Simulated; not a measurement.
Reading a saddle point

A first-order saddle point of CH7ClOSi, singlet, PBE0-D4/def2-TZVP, with one imaginary mode of 1115i cm⁻¹:

```
11
angstrom
Si -0.4491 0.4300 -0.7496
C 0.3237 -1.0047 0.6575
H -1.8879 0.6869 -0.5763
H 0.4394 1.1772 -1.6689
Cl -0.6754 -1.2230 -2.1052
H 0.3296 0.2798 0.8493
O -0.0013 1.5405 0.6712
H 0.6934 -0.9517 1.6950
H 1.0935 -1.4786 0.0547
H -0.5798 -1.6110 0.6878
H 0.7138 2.1550 0.4846
```

Basis: def2-TZVPP and def2-QZVPP; cores frozen in the correlated methods. Extrapolation: Hartree–Fock as exp(−7.88 √X), correlation as X^−2.97.

(1) Which contacts change along the imaginary mode, and what lies on either side? (A judgement: the text doesn't fix the answer.)

(2) Which side is lower, and how far does the saddle lie above each? (To be estimated.)

T1 diagnostic: at most 0.011.

Answers

(1) By the calculation: The step is CH₅ClSi ([CH3][SiH2][Cl]) + H₂O → SiH₃ClO ([OH][SiH2][Cl]) + CH₄, with the molecules in contact on both sides. Shortening one way: Si1–O7, C2–H6; lengthening the same way: Si1–C2, H6–O7.
| pair | one side (Å) | saddle (Å) | other side (Å) |
| --- | --- | --- | --- |
| Si1–O7 | 2.99 | 1.86 | 1.63 |
| C2–H6 | 3.86 | 1.30 | 1.09 |
| Si1–C2 | 1.86 | 2.15 | 3.89 |
| H6–O7 | 0.96 | 1.32 | 2.84 |

(2) The calculation gives: The side with Si1–O7, C2–H6 short is lower by 21.54 kcal/mol; the saddle lies 70.18 kcal/mol above it and 48.64 kcal/mol above the other (CCSD(T) at an estimated basis limit (MP2 extrapolated from triple and quadruple zeta, plus CCSD(T) − MP2 in triple zeta); electronic energies).

Labels in which every atom is bracketed show which atoms are joined, not bond orders.

For scale, one of the runs: CCSD(T)/def2-TZVPP, 244 basis functions, launched by `dft run in.yaml --threads 4 --pin off --events-out ev --progress --plain --max-ram 9574MiB`. Time: 2.1 min of wall clock on 4 CPU threads of an Intel Xeon; the host was shared. Peak host memory: 4.7 GiB.
